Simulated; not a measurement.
Reactions of `O[SiH](Cl)Br`.

Calculated with an electronic-structure code (gas phase, PBE0-D4/def2-TZVP geometries, no zero-point term in ΔE). CCSD(T)/CBS adds triple-zeta CCSD(T) − MP2 to the extrapolated MP2 energy (def2 sets, frozen cores). This one scheme is used for every species, atoms too. Open shells (•) are unrestricted, without spin–orbit coupling. Bonds to Br, Ge are less sure, by a few kJ/mol each and by 10 to 20 or more in all where they break to atoms, as the def2 sets lack core-valence functions. Scalar relativity is left out up to krypton. Each species was taken in one conformer, which may not be the lowest.

Order these by ΔE at CCSD(T)/CBS, lowest first. (Best estimate.)
A. `O[SiH](Cl)Br` + H₂S → `O[SiH](S)Cl` + HBr
B. `O[SiH](Cl)Br` + H• → `O[Si](Cl)Br`• + H₂
C. `O[SiH](Cl)Br` + `O[Si](O)(F)F` → `O[SiH](Cl)O[Si](O)(F)F` + HBr
D. `O[SiH](Cl)Br` + `[CH3][GeH]([SiH3])[SH]` → `O[Si]([SiH3])(Cl)Br` + `[CH3][GeH2][SH]`
E. `O[SiH](Cl)Br` + CH₃OH → `CO[SiH](O)Br` + HCl
F. `O[SiH](Cl)Br` + CH₄ → `C[SiH](Cl)Br` + H₂O
G. `O[SiH](Cl)Br` → HBr + `O[Si]Cl`

B (-44.8 kJ/mol), C (-36.4 kJ/mol), E (-14.8 kJ/mol), D (+18.1 kJ/mol), A (+36.3 kJ/mol), F (+98.4 kJ/mol), G (+234.8 kJ/mol).

Largest T1 diagnostic: 0.014, for `O[Si]Cl`.

Wall times of runs on species here: PBE0-D4/def2-TZVP vibrational analysis (16 runs), 0.15 s to 4.7 min each. They ran on 2 to 4 threads of various AMD EPYC, Arm Neoverse and Intel Xeon processors (where recorded), plus one NVIDIA H100 GPU for one of the runs. Some shared hosts and GPUs; development build.
